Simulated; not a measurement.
Reactions of BFH7NSi2 (`B[SiH](F)[SiH2]N`).

Isolated molecules relaxed with PBE0-D4/def2-TZVP; ΔE leaves out vibrations. CCSD(T)/CBS is the MP2 limit (def2-TZVPP, def2-QZVPP) plus CCSD(T) − MP2 in def2-TZVPP, frozen cores. This one scheme is used for every species. DFT in def2-TZVPP. B3LYP here is the variant with VWN-RPA as its local correlation; programs differ in this. def2 core potentials past Kr. For I outer-core shells are correlated without core-valence functions, which leaves a few kJ/mol of doubt a bond. One conformer a species, not always the lowest. Close contacts that the SMILES don't draw, and that count in the energies: I···B 2.62 Å in `B[SiH](F)I`.

| reaction | B3LYP-D4 (kJ/mol) | B2PLYP (kJ/mol) | CCSD/CBS(def2) (kJ/mol) | PBE0-D4 (kJ/mol) | CCSD(T)/CBS(def2) (kJ/mol) |
| --- | --- | --- | --- | --- | --- |
| `B[SiH](F)[SiH2]N` → `FBN([SiH3])[SiH3]` | -227 | -233 | -228 | -214 | -229 |
| `B[SiH](F)[SiH2]N` + HI → `B[SiH](F)I` + `N[SiH3]` | -101 | -108 | -105 | -107 | -111 |
| `B[SiH](F)[SiH2]N` + `[SiH3][SiH2]OBCl` → `N[SiH2]O[SiH2][SiH3]` + `B[SiH](F)BCl` | 23 | 23 | 17 | 30 | 18 |
| `B[SiH](F)[SiH2]N` + `[SiH3]C1=C[SiH2]O1` → `N[SiH2][SiH](F)[SiH3]` + `BC1=C[SiH2]O1` | -41 | -40 | -38 | -43 | -39 |
| `B[SiH](F)[SiH2]N` + `N[SiH](N)O` → `N[SiH2]N[SiH](N)O` + `B[SiH2]F` | -87 | -90 | -91 | -77 | -91 |
| `B[SiH](F)[SiH2]N` + H₂S → `N[SiH2][SiH](F)S` + BH₃ | -86 | -87 | -86 | -83 | -88 |
| `B[SiH](F)[SiH2]N` + `CCO` → `BCCO` + `N[SiH2][SiH2]F` | -16 | -21 | -20 | -14 | -19 |
| `B[SiH](F)[SiH2]N` + NH₃ → `B[SiH](N)F` + `N[SiH3]` | -71 | -80 | -78 | -59 | -75 |
| `B[SiH](F)[SiH2]N` + `BO` → `BO[SiH2]N` + `B[SiH2]F` | -109 | -118 | -119 | -93 | -114 |
| `B[SiH](F)[SiH2]N` + `CN1C[SiH2]1` → `BN1C[SiH2]1` + `C[SiH](F)[SiH2]N` | -237 | -241 | -238 | -231 | -238 |

Largest T1 diagnostic: 0.014, for `[SiH3]C1=C[SiH2]O1`.

Wall-clock times of runs on species here (2 to 15 atoms): PBE0-D4/def2-TZVPP single point (27 runs), 0.25 to 5.5 s each on 2 to 4 threads, plus one NVIDIA H100 GPU for 2 of the runs; PBE0-D4/def2-TZVP vibrational analysis (21 runs), 2.9 s to 3.1 min each on 2 to 4 threads. They ran on various AMD EPYC, Arm Neoverse and Intel Xeon processors (where recorded). Some hosts and some GPUs were shared, and the program was a development build.
